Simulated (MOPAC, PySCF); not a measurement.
[Au(CO)(OH)], neutral singlet in the gas phase. 

Cartesian coordinates (Å):
```xyz
5

Au     0.0433     0.1044     0.0363
O      1.0745     2.7137     1.1781
C      0.6734     1.7114     0.7744
O     -0.6255    -1.5784    -0.6741
H     -0.5063    -1.6212    -1.6425
```
Charge 0, multiplicity 1.

All levels are single points at this geometry (PBE-D3(BJ)/def2-SVP); Pople sets use spherical d functions. Orbital energies aren't observables, and empty levels follow the basis.

```
level                                  HOMO (eV)  LUMO (eV)  gap (eV)  dipole (D)  vertical IE, Delta-SCF (eV)
-------------------------------------  ---------  ---------  --------  ----------  ---------------------------
B3LYP-D3(BJ)/def2-TZVP in PySCF            -7.48      -2.40      5.08        2.57                            –
TPSSh-D3(BJ)/def2-TZVP in PySCF            -6.92      -2.54      4.37        2.40                            –
B3LYP/6-31G* (LANL2DZ on Au) in PySCF      -7.15      -2.41      4.74        2.69                        10.37
BP86/6-31G* (LANL2DZ on Au) in PySCF       -6.22      -3.14      3.08        2.23                            –
PBE/6-31G* (LANL2DZ on Au) in PySCF        -6.08      -3.02      3.07        2.23                         9.78
PM6 in MOPAC                              -10.13      -1.80      8.33        6.48                            –
```
